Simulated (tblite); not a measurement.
C4H2FO2S (doublet state).
Bonds: O1–C2, C2–C3 (aromatic), C3–C4 (aromatic), C4–F5, C4–S6 (aromatic), S6–C7 (aromatic), C7–O8, C2–C7 (aromatic). Hydrogens: H9 on O1; H10 on O8.
Bond orders are those of one Lewis drawing.

Computed with GFN2-xTB (tblite), gas phase: L-BFGS steps from a force-field or distance-geometry start until the largest atomic force falls under 0.01 eV/Å.

Step 16: E = -695.5055 eV
```
atom  x, y, z in Å  |  force x, y, z in eV/Å
O1     -1.1051    1.6395   -0.2037   -0.019  -0.032   0.077
C2     -0.2017    0.6284   -0.1001   -0.008  -0.024   0.152
C3      1.1993    0.7418   -0.0982    0.009   0.077  -0.083
C4      1.8412   -0.4162    0.0282    0.023   0.143  -0.095
F5      3.1319   -0.6836    0.1303   -0.014   0.080  -0.013
S6      0.7225   -1.8053   -0.0086    0.050  -0.249   0.137
C7     -0.6017   -0.6955    0.0813   -0.061  -0.005  -0.118
O8     -1.8353   -1.2360    0.0635   -0.205   0.285   0.145
H9     -0.6592    2.4764   -0.3993    0.045  -0.251   0.042
H10    -2.4830   -0.6448    0.4842    0.181  -0.024  -0.245
```

Step 17: E = -695.5101 eV
```
atom  x, y, z in Å  |  force x, y, z in eV/Å
O1     -1.1076    1.6348   -0.2032   -0.202  -0.179   0.118
C2     -0.2096    0.6200   -0.1005    0.133   0.125   0.121
C3      1.1896    0.7379   -0.1046    0.225   0.158  -0.070
C4      1.8499   -0.4056    0.0241   -0.175  -0.094  -0.084
F5      3.1360   -0.6843    0.1328   -0.021   0.151  -0.032
S6      0.7237   -1.8116   -0.0091    0.100  -0.092   0.144
C7     -0.6006   -0.6996    0.0842   -0.055  -0.085  -0.087
O8     -1.8362   -1.2262    0.0806    0.181  -0.386  -0.197
H9     -0.6611    2.4683   -0.3886    0.142  -0.087  -0.003
H10    -2.4753   -0.6291    0.4618   -0.329   0.490   0.092
```

Step 18: E = -695.5165 eV
```
atom  x, y, z in Å  |  force x, y, z in eV/Å
O1     -1.1189    1.6172   -0.2181   -0.105   0.002   0.123
C2     -0.2107    0.6108   -0.1066    0.123   0.116   0.088
C3      1.1867    0.7405   -0.1204    0.282   0.136  -0.044
C4      1.8531   -0.3967    0.0182   -0.223  -0.250  -0.086
F5      3.1340   -0.6880    0.1419   -0.005   0.221  -0.057
S6      0.7294   -1.8232   -0.0203    0.139   0.081   0.170
C7     -0.5923   -0.7108    0.0922   -0.078  -0.217  -0.079
O8     -1.8234   -1.2439    0.1306   -0.481   0.471   0.131
H9     -0.6751    2.4678   -0.3525    0.044  -0.298   0.005
H10    -2.4740   -0.5690    0.4125    0.305  -0.262  -0.253
```

Task: Estimate the geometry and energy of step 19. (The exact step hangs on the optimiser's Hessian estimate; all steps are aligned on step 18, rigid shifts and turns removed.)

Result: E = -695.5250 eV, largest force 0.203 eV/Å
```
atom  x, y, z in Å  |  force x, y, z in eV/Å
O1     -1.1154    1.6232   -0.2099   -0.067  -0.068   0.120
C2     -0.2063    0.6174   -0.0999    0.059   0.012   0.069
C3      1.1928    0.7440   -0.1145    0.117   0.083  -0.045
C4      1.8472   -0.4023    0.0193   -0.119  -0.139  -0.067
F5      3.1316   -0.6836    0.1368    0.005   0.159  -0.044
S6      0.7273   -1.8201   -0.0115    0.082   0.041   0.131
C7     -0.5962   -0.7070    0.0850   -0.018  -0.084  -0.043
O8     -1.8304   -1.2364    0.1067   -0.115   0.074  -0.007
H9     -0.6670    2.4648   -0.3693    0.053  -0.196   0.006
H10    -2.4749   -0.5953    0.4347    0.003   0.118  -0.119
```

The energy changes by -0.0085 eV. The first-order estimate −F·Δx gives -0.0158 eV and the mean of the old and new forces, exact on a quadratic surface, -0.0089 eV. The step makes an angle of 74° with the force vector and moves no atom by more than 0.034 Å.

What follows is the cost of the whole relaxation. Time: 0.29 s. Hardware: one thread, Arm Neoverse V1 (aarch64), no GPU, shared host with 32 logical CPUs at a one-minute load of 30.
